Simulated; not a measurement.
Calculated with an electronic-structure code (gas phase, PBE0-D4/def2-TZVP geometries, no zero-point term in ΔE). CCSD(T)/CBS adds triple-zeta CCSD(T) − MP2 to the extrapolated MP2 energy (def2 sets, frozen cores). Elements past krypton have def2 core potentials. For Sn outer-core shells are correlated without core-valence functions, which leaves a few kJ/mol of doubt a bond. Each species was taken in one conformer, which may not be the lowest. Close contacts that the SMILES don't draw, and that count in the energies: Cl···B 2.18 Å in `B[SiH](N)Cl`.

`C=[C]([AlH2])[SnH3]` + `B[SiH](N)Cl` → `B[SiH](Cl)[SnH3]` + `C=[C](N)[AlH2]`  (redistribution)

| level | ΔE (kJ/mol) |
| --- | --- |
| HF/def2-TZVPP | 87.6 |
| MP2/def2-TZVPP | 63.1 |
| CCSD(T)/def2-TZVPP | 62.4 |
| MP2/def2-QZVPP | 61.3 |

Q: What does CCSD(T)/CBS give? (Estimate.)

A: The calculation gave: +58.8 kJ/mol. The listed levels differ from it by 28.8, 4.3, 3.6, 2.5 kJ/mol.

Largest T1 diagnostic among the species: 0.013.

From PBE to PBE0 (25 % exact exchange), in def2-TZVPP and without D4, ΔE moves by +11.2 kJ/mol. In def2-TZVPP, CCSD(T) changes the Hartree–Fock value by −25.2 kJ/mol (the triples alone add −4.4 kJ/mol) and MP2 changes it by −24.6 kJ/mol.

CCSD(T)/CBS has its own doubt, a few kJ/mol and more with outer-core shells, so smaller differences from it don't rank the levels.

Wall times of runs on species here (9 to 11 atoms): PBE0-D4/def2-TZVPP single point (4 runs), 2.2 to 3.4 s each; PBE0-D4/def2-TZVP vibrational analysis (3 runs), 88 s to 2.6 min each. They ran on 2 to 4 threads of various AMD EPYC, Arm Neoverse and Intel Xeon processors. The hosts were shared with other jobs. The program was a development build.
